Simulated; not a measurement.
Problem. Species: Sg4.25+. Configuration: [Rn] 5f14 6d(up 1.5, down 0.25) (fractional occupations, a model configuration). All-electron calculation, scalar-relativistic Kohn-Sham, PBE, spin-polarised, spherical densities, finite nucleus; Fermi nuclear charge, rms radius 5.97 fm (estimated from 0.836 A^(1/3) + 0.57 fm). Program: a radial shooting solver on a logarithmic mesh with Libxc functionals. Some entries of the table are withheld. Estimate them.

orbital,occ.,eigenvalue (eV),<r^2> (bohr^2)
1s down,1,-165745.3,0.0001702
1s up,1,-165745.2,0.0001702
2s up,1,-32889.30,0.002493
2s down,1,-32889.27,0.002493
2p up,3,-25646.97,0.002455
2p down,3,-25646.94,0.002455
3s up,1,-8702.690,0.01609
3s down,1,-8702.681,0.01609
3p up,3,-6752.427,0.01853
3p down,3,-6752.417,0.01853
3d up,5,-5424.252,0.01569
3d down,5,-5424.229,0.01569
4s up,1,-2432.714,0.07227
4s down,1,-2432.687,0.07227
4p up,3,-1799.876,0.08871
4p down,3,-1799.852,0.08871
4d up,5,-1293.691,0.09568
4d down,5,-1293.661,0.09567
4f up,7,-802.2265,0.08818
4f down,7,-802.1991,0.08818
5s up,1,-623.1479,0.2861
5s down,1,-623.0800,0.2862
5p up,3,-416.4067,0.3767
5p down,3,-416.3507,0.3767
5d up,5,-237.6333,0.4963
5d down,5,-237.5791,0.4961
6s up,1,-134.8201,1.294
6s down,1,-134.4329,1.287
6p up,3,(1),2.017
6p down,3,(2),2.003
5f up,7,-74.0012,(3)
5f down,7,-73.8133,(4)
6d up,1.5,-43.5569,(5)
6d down,0.25,-42.5123,(6)

Solution. 
(1) 6p up eigenvalue (eV): -83.9862
(2) 6p down eigenvalue (eV): -83.2226
(3) 5f up <r^2> (bohr^2): 0.8686
(4) 5f down <r^2> (bohr^2): 0.8617
(5) 6d up <r^2> (bohr^2): 3.911
(6) 6d down <r^2> (bohr^2): 3.923

Run time: the calculation behind this needed 0.46 s of wall time on one thread (processor not recorded).
